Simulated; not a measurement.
Reactions of `[SiH3][CH2][InH2]`.

Program: an electronic-structure code. Geometries: PBE0-D4/def2-TZVP. ΔE: electronic, gas phase. CCSD(T)/CBS is the MP2 limit (def2-TZVPP, def2-QZVPP) plus CCSD(T) − MP2 in def2-TZVPP, frozen cores. This one scheme is used for every species, atoms too. Functionals use def2-TZVPP. Open shells (•) are unrestricted, without spin–orbit coupling. Spin–orbit coupling would lower the free atoms: a little for C, Si; strongly for In. Elements past krypton have def2 core potentials. For Ge, In outer-core shells are correlated without core-valence functions, so the limit isn't a true one: a few kJ/mol of doubt a bond, and 10 to 20 or more in all where bonds break to atoms. Scalar relativity is left out up to krypton. Each species was taken in one conformer, which may not be the lowest.

| reaction | CCSD(T)/CBS(def2) (kJ/mol) |
| --- | --- |
| `[SiH3][CH2][InH2]` + `C[S][AlH][OH]` → `C[S][AlH][O][InH2]` + `C[SiH3]` | ? |
| `[SiH3][CH2][InH2]` → C• + 7 H• + In• + Si• | ? |
| `[SiH3][CH2][InH2]` + H₂ → `[CH3][InH2]` + SiH₄ | -7 |
| `[SiH3][CH2][InH2]` + `COCOC=O` → `O=C[SiH2][CH2][InH2]` + `COCO` | 44 |
| `[SiH3][CH2][InH2]` + `C[S][Ge][OH]` → `[CH3][InH][CH2][SiH3]` + `[OH][Ge][SH]` | -41 |
| `[SiH3][CH2][InH2]` + `OB(O)Cl` → `OB(Cl)O[SiH3]` + `[CH3][InH2]` | -76 |
| `[SiH3][CH2][InH2]` + `BCC#C` → `B[SiH2][CH2][InH2]` + `C#CC` | ? |
| `[SiH3][CH2][InH2]` + `O[SiH3]` → `[SiH3][O][InH2]` + `C[SiH3]` | -73 |
| `[SiH3][CH2][InH2]` + `O[SiH2]O` → `O[SiH2]OC[SiH3]` + `[InH3]` | 122 |
| `[SiH3][CH2][InH2]` → `[CH2][SiH3]`• + `[InH2]`• | 297 |

Problem. Fill in the missing values. (Best estimate.)

Solution. The program gave: `[SiH3][CH2][InH2]` + `C[S][AlH][OH]` → `C[S][AlH][O][InH2]` + `C[SiH3]`: -66.6 kJ/mol; `[SiH3][CH2][InH2]` → C• + 7 H• + In• + Si•: +2889.3 kJ/mol; `[SiH3][CH2][InH2]` + `BCC#C` → `B[SiH2][CH2][InH2]` + `C#CC`: +20.0 kJ/mol.

Largest T1 diagnostic: 0.018, for `[InH2]`•.

Wall-clock times of runs on species here (2 to 13 atoms): PBE0-D4/def2-TZVPP single point (25 runs), 0.05 to 10 s each on 2 to 4 threads, plus one NVIDIA H100 GPU for one of the runs; PBE0-D4/def2-TZVP vibrational analysis (19 runs), 0.15 s to 4 min each on 2 to 4 threads. They ran on various AMD EPYC, Arm Neoverse and Intel Xeon processors (where recorded). Some hosts and some GPUs were shared, and the program was a development build.
